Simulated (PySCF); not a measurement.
H3Si, charge +1, singlet, at a GFN2-xTB geometry (a state made from the parent by changing its charge); MP2/def2-SVP in PySCF.

Starting point, a job that works:

The PySCF input:
```python
from pyscf import gto, scf, mp

mol = gto.M(
    atom='''
Si    0.00000000   -0.00000000   -0.00000000
H    -0.00225122    1.46487536   -0.01035909
H     1.26905148   -0.73079251   -0.03772063
H    -1.26680026   -0.73408285    0.04807972
''',
    basis='def2-svp',
    charge=1,
    verbose=4,
)

mf = scf.RHF(mol)
mf.kernel()

pt = mp.MP2(mf)
pt.kernel()
print('E(MP2) = %.10f' % pt.e_tot)
```

It converges to -290.34749 Eh.

Edit:
```diff
     charge=1,
+    spin=2,
 )
-mf = scf.RHF(mol)
+mf = scf.UHF(mol)
 mf.kernel()
```

What happens when this is run?

The spin was typed as 2, another state of the same parity. The run ends without an error, but with the wrong result: -290.14729 Eh against -290.34749 Eh for the correct input (125.6 kcal/mol). Signs: electrons (alpha, beta) 9, 7 in place of 8, 8; <S^2> 2.06 in place of 0.00; MP2 correlation energy -0.0880 Eh in place of -0.0929 Eh.

Edit:
```diff
 mf = scf.RHF(mol)
+mf.max_cycles = 200
+mf.conv_tol = 1e-2
 mf.kernel()
```

What does the program do after this edit?

mf.max_cycles is no attribute (max_cycle is), and conv_tol is loose. The run ends without an error and gives nearly the same energy, -87.1 µEh from the correct input's -290.34749 Eh.

Edit:
```diff
-pt = mp.MP2(mf)
+pt = mp.MP2(mf, frozen=9)
 pt.kernel()
```

What does the program do after this edit?

frozen counts orbitals, not electrons, and 9 is more than the 8 occupied orbitals. The run stops with an error: `AssertionError`.

Edit:
```diff
 ''',
-    basis='def2-svp',
+    basis='dfe2-svp',
     charge=1,
```

What does the program do after this edit?

The basis name is misspelt as dfe2-svp. The program stops before any SCF cycle: `pyscf.lib.exceptions.BasisNotFoundError: dfe2-svp`.
